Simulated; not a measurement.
Reaction (formal exchange of groups at the Hf–F bond): `[F][Hf]([F])([F])[Cl]` + CH₄ → `[CH3][Hf]([F])([F])[Cl]` + H–F

Computed with an electronic-structure code on PBE0-D4/def2-TZVP structures; ΔE is electronic, products minus reactants. CCSD(T)/CBS adds triple-zeta CCSD(T) − MP2 to the extrapolated MP2 energy (def2 sets, frozen cores). This one scheme is used for every species. Functionals use def2-TZVPP. def2 core potentials past Kr. For Hf outer-core shells are correlated without core-valence functions, which leaves a few kJ/mol of doubt a bond.

| level | ΔE (kJ/mol) |
| --- | --- |
| ωB97X-V | 226.6 |
| CCSD(T)/def2-TZVPP | 214.8 |

Q: What does CCSD(T)/CBS give? (Best estimate.)

A: the program gave: +211.8 kJ/mol. The listed levels differ from it by 14.8, 3.0 kJ/mol.

Largest T1 diagnostic among the species: 0.016.

Leaving LDA and LC-ωPBE aside and taking each functional with its dispersion term where it has one, the values, not all of them listed here, spread over 17.1 kJ/mol, from HSE06-D4 to B97M-V. LDA lies −8.1 kJ/mol from PBE without D4. The D4 term adds −4.5 kJ/mol with B3LYP and −2.6 kJ/mol with PBE0; it sums over pairs of atoms, weighted by their polarisabilities, and B3LYP, whose exchange is more repulsive, gets the larger term. From PBE to PBE0 (25 % exact exchange), in def2-TZVPP and without D4, ΔE moves by −3.3 kJ/mol.

B3LYP here is the variant with VWN-RPA as its local correlation; programs differ in this.

CCSD(T)/CBS has its own doubt, a few kJ/mol and more with outer-core shells, so smaller differences from it don't rank the levels.

Wall times of runs on species here (2 to 8 atoms): PBE0-D4/def2-TZVPP single point (4 runs), 0.15 to 3.9 s each on 2 to 4 threads; PBE0-D4/def2-TZVP vibrational analysis (4 runs), 1.2 to 42 s each on 2 to 4 threads, plus one NVIDIA H100 GPU for one of the runs. They ran on AMD EPYC 7R13 or Arm Neoverse V2 (where recorded). Some hosts and some GPUs were shared, and the program was a development build.
